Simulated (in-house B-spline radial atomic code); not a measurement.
TDHF excitations of the lawrencium ion Lr⁺

Method: TDHF. Computed with a B-spline radial code for spherical atoms: linear response of the closed shell [Rn] 5f14 7s2 with bare exchange (time-dependent Hartree-Fock); scalar-relativistic (spin-free one-electron X2C), finite nucleus, no spin-orbit coupling, no double excitations, S, P, D and F terms only; shells from n = 5 respond. Only terms of natural parity with L up to 3 were computed.

Spin-orbit coupling is strong here, so these LS terms don't match observed levels.

Command:
```bash
python run_td.py task.json out
```
Settings (radii: box in bohr, nucleus in fm):
```
Z                        103
electrons                102
configuration            [Rn] 5f14 7s2
hamiltonian              x2c
method                   hf
box_radius               41.61
rms_radius               5.94651
intervals                73
```

Run time, properties included: 2.9 s on 1 thread of Intel(R) Xeon(R) Platinum 8259CL CPU @ 2.50GHz (Skylake/Cascade Lake), with other jobs on the host.

The lowest states, in the order of their Tamm-Dancoff energies; the method's threshold (minus the highest occupied level) is 13.202 eV. Labels give the largest channel, * marks a mixed state, and oscillator strengths are full-response dipole values. Energies in eV:

```
     state  full response  Tamm-Dancoff  oscillator strength
7s → 6d 3D              ?             ?                    -
7s → 6d 1D          3.576         3.689                    -
7s → 7p 3P          3.468         3.709                    -
7s → 7p 1P          5.464         5.603                 2.14
7s → 8s 3S          7.240         7.259                    -
7s → 8s 1S          7.757         7.773                    -
7s → 7d 3D          8.660         8.668                    -
7s → 7d 1D          8.762         8.768                    -
7s → 8p 3P          8.847         8.861                    -
7s → 8p 1P          9.094         9.118               0.0685
7s → 6f 3F          9.718         9.719                    -
7s → 6f 1F          9.810         9.811                    -
7s → 9s 3S          9.908         9.913                    -
7s → 9s 1S              ?             ?                    -
7s → 8d 3D         10.504        10.507                    -
7s → 8d 1D         10.547        10.549                    -
```

(1) Where does 7s → 6d 3D lie?

(2) Where does 7s → 9s 1S lie?

(3) How large is the singlet-triplet splitting of 7s → 6d (D terms) in Tamm-Dancoff?

(4) What polarisabilities and dispersion coefficient does the method give?

Results:

(1) At 2.154 eV in full response, 2.364 eV in Tamm-Dancoff.

(2) At 10.065 eV in full response, 10.072 eV in Tamm-Dancoff.

(3) 1.32 eV, from the unrounded values.

(4) Dipole 60.01 bohr³, quadrupole 817.1 bohr⁵, C6 653 hartree·bohr⁶ for two such species.
